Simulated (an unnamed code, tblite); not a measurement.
Forces on [Co(NCO)Cl5]3- (CoCNCl5O³⁻) at its PBE-D4/def2-SVP geometry. Charge -3, multiplicity 1.

The xTB rows come from tblite. A multiply charged anion in the gas phase is held together partly by the finite basis. Removing one electron lowers the energy by 2.80 eV at PBE0-D4/def2-TZVPD, so it isn't bound. The restricted singlet is unstable towards broken spin symmetry at other levels; at PBE-D4/def2-TZVPD this wasn't settled. At PBE-D4/def2-TZVPD the highest occupied level of the charge -3 singlet lies above zero (up to 5.61 eV). By energy differences it is unbound by 3.39 eV (vertical, against the charge -2 doublet, at PBE-D4/def2-TZVPD) and held by the finite basis. The order of the spin states hangs on the level: the quintet lies 0.36 eV below the singlet at PBE0-D4/def2-TZVPD, but 2.22 eV above it at GFN1-xTB.

GFN1-xTB (tblite), largest force 2.50 eV/Å:

```xyz
9
positions Å, forces eV/Å
Co   -0.654   -0.345    0.266   -0.106   -0.053    0.041
N     0.938    0.491   -0.379    2.076    1.100   -0.847
C     1.927    1.016   -0.783   -0.501   -0.264    0.204
O     2.959    1.562   -1.204   -1.839   -0.975    0.751
Cl   -2.624   -1.379    1.064    0.319    0.167   -0.129
Cl   -1.786    0.337   -1.707    0.214   -0.111    0.340
Cl    0.514   -1.009    2.225   -0.189    0.125   -0.349
Cl   -1.269    1.691    1.323    0.123   -0.349   -0.192
Cl   -0.004   -2.363   -0.805   -0.098    0.362    0.181
```

GFN2-xTB (tblite), largest force 3.24 eV/Å:

```
Co 0.168 0.089 -0.068
N 1.830 0.972 -0.748
C 0.321 0.168 -0.130
O -2.696 -1.428 1.099
Cl 0.306 0.160 -0.124
Cl 0.182 -0.086 0.273
Cl -0.146 0.106 -0.288
Cl 0.108 -0.279 -0.159
Cl -0.072 0.299 0.144
```

PBE-D4/def2-TZVPD (unnamed code), largest force 0.78 eV/Å:

```
Co 0.064 0.035 -0.027
N 0.648 0.344 -0.265
C -0.584 -0.312 0.240
O -0.194 -0.103 0.079
Cl 0.118 0.062 -0.048
Cl 0.049 -0.044 0.113
Cl -0.075 0.030 -0.102
Cl 0.021 -0.118 -0.053
Cl -0.047 0.104 0.063
```

Wall time with 9 atoms in the input: PBE-D4/def2-TZVPD single point in the unnamed code, 26 s on 6 threads, on Intel Xeon at 2.5 GHz. Time covers all that its run computed. The hosts were shared, so the times are rough. The unnamed code was a development build.
